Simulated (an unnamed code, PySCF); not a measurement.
Another site gives an ion 2.37 eV lower (`c1cc[nH+]cc1`) at the level frozen-core CCSD(T)/cc-pVTZ // PBE0-D4/def2-TZVP (unnamed code).

```xyz
12

C      1.1303     0.8327    -0.1042
C      1.4811    -0.5174     0.0647
N      0.6222    -1.5467     0.1872
C     -0.6457    -1.2640     0.1535
C     -1.1823     0.0858    -0.0035
C     -0.1930     1.1476    -0.1340
H      1.9049     1.5833    -0.1977
H      2.5325    -0.7935     0.1069
H     -1.3426    -2.0957     0.2462
H     -1.8861     0.0983    -0.8590
H     -1.8886     0.3016     0.8216
H     -0.5325     2.1718    -0.2517
```

Charge 1, multiplicity 1.

Task: Give the Mulliken and meta-Löwdin atomic charges from PySCF 2.14.0 with PBE0-D4/def2-TZVP.

Result: 
| atom | Mulliken (e) | meta-Löwdin (e) |
|---|---|---|
| C1 | -0.07 | -0.12 |
| C2 | 0.08 | 0.17 |
| N3 | -0.14 | -0.20 |
| C4 | 0.04 | 0.17 |
| C5 | -0.12 | -0.26 |
| C6 | -0.09 | 0.06 |
| H7 | 0.21 | 0.18 |
| H8 | 0.21 | 0.18 |
| H9 | 0.21 | 0.18 |
| H10 | 0.23 | 0.23 |
| H11 | 0.23 | 0.23 |
| H12 | 0.21 | 0.18 |
